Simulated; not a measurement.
The structure below was handed to an optimiser as a first guess. [SnI3]+, multiplicity 1.

```xyz
4

Sn    -0.0003     0.0240    -0.0258
I      2.5428    -0.4795    -0.7593
I     -1.0054    -1.2176     2.1848
I     -1.5371     1.6731    -1.3997
```
Charge +1, spin multiplicity 1.

Does this structure survive relaxation with PBE0/def2-TZVP with def2 ECPs, unrestricted, and what comes out?

After 4 energy evaluations the energy has fallen by 3.86 kcal/mol and the intended bonds are there, in a shape that is trigonal planar. The end point (D3h): minimum.

Final distances Sn1–I2 2.591 Å, Sn1–I3 2.591 Å, Sn1–I4 2.591 Å; angles at Sn1 120, 120, 120°.

No other multiplicity that converged ends lower. At the end point <S²> = 0.00. Spin–orbit coupling is left out, which matters for heavy atoms. Bonds are judged by distance (1.2 times the sum of covalent radii, 1.32 for bridging hydrogen, 1.5 where pieces are held stiffly; atoms across a flat four-ring of two O, N, S or halogen bridges, and doubly bridged s-block atoms, are not joined).
